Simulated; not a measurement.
Reaction (formal hydrolysis of the Si–N bond): `N=C[SiH2]N` + H₂O → `N=C[SiH2]O` + NH₃

Calculated with an electronic-structure code (gas phase, PBE0-D4/def2-TZVP geometries, no zero-point term in ΔE). CBS: MP2 limit from def2 TZ/QZ plus the TZ coupled-cluster correction, frozen cores. This one scheme is used for every species. Functionals use def2-TZVPP. One conformer a species, not always the lowest.

(1) Is it downhill or uphill in electronic energy at CCSD(T)/CBS, and by how much? (Estimate.)

(2) What do these levels give: CAM-B3LYP-D4, B2PLYP, PBE-QIDH, BLYP, LC-ωPBE, CCSD/def2-SVP? (Best estimate.)

Largest T1 diagnostic among the species: 0.012.

Results:

(1) The calculation gave: Downhill: ΔE = -49.4 kJ/mol.

(2) The program gave: CAM-B3LYP-D4 -53.4, B2PLYP -53.3, PBE-QIDH -51.1, BLYP -53.2, LC-ωPBE -50.4, CCSD/def2-SVP -51.9 kJ/mol.

Leaving LDA and LC-ωPBE aside and taking each functional with its dispersion term where it has one, the values, not all of them listed here, spread over 8.8 kJ/mol, from B97M-V to revPBE-D4. LDA lies −3.5 kJ/mol from PBE without D4. At CCSD(T), def2-SVP lies −3.1 kJ/mol from the extrapolated value and def2-TZVPP −1.9 kJ/mol.

Wall-clock times of runs on species here (3 to 10 atoms): revPBE-D4/def2-TZVPP single point (4 runs), 0.2 to 2.3 s each; PBE0-D4/def2-TZVP vibrational analysis (4 runs), 0.8 s to 2.3 min each. They ran on 2 threads of AMD EPYC 7R13 or Arm Neoverse V2 (where recorded). Some hosts were shared, and the program was a development build.
